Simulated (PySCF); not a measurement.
Ga(Cl)3(OH2) (Cl₃GaH₂O), SMILES O.[Cl][Ga]([Cl])[Cl] (of its parts, which are bonded in the computed structure), neutral, multiplicity 1. Atoms are numbered in the order given.

```xyz
7

Ga     0.0572     0.0561     0.0000
Cl    -0.9989     0.4728    -1.8533
Cl     2.2054     0.1369     0.0000
Cl    -0.9989     0.4728     1.8533
O     -0.4190    -1.9811     0.0000
H     -0.9748    -2.1467     0.7819
H     -0.9748    -2.1467    -0.7819
```

Geometry optimised at B3LYP-D3(BJ)/def2-SVP. The structure was generated by enumeration; whether it is a known compound was not checked.

All values below come from ωB97X/def2-TZVP in PySCF.

ESP charges are fitted to the potential on shells at 1.4 to 2.0 van der Waals radii. Atomic charges (e):

```json
[
 {"atom": "Ga1", "IAO": "0.81", "Löwdin": "-0.84", "meta-Löwdin": "0.74", "ESP fit": "0.48", "Mulliken": "0.57"},
 {"atom": "Cl2", "IAO": "-0.35", "Löwdin": "0.14", "meta-Löwdin": "-0.33", "ESP fit": "-0.26", "Mulliken": "-0.28"},
 {"atom": "Cl3", "IAO": "-0.32", "Löwdin": "0.18", "meta-Löwdin": "-0.29", "ESP fit": "-0.20", "Mulliken": "-0.25"},
 {"atom": "Cl4", "IAO": "-0.35", "Löwdin": "0.14", "meta-Löwdin": "-0.33", "ESP fit": "-0.26", "Mulliken": "-0.28"},
 {"atom": "O5", "IAO": "-0.59", "Löwdin": "-0.03", "meta-Löwdin": "-0.55", "ESP fit": "-0.57", "Mulliken": "-0.51"},
 {"atom": "H6", "IAO": "0.40", "Löwdin": "0.20", "meta-Löwdin": "0.38", "ESP fit": "0.40", "Mulliken": "0.38"},
 {"atom": "H7", "IAO": "0.40", "Löwdin": "0.20", "meta-Löwdin": "0.38", "ESP fit": "0.40", "Mulliken": "0.38"}
]
```
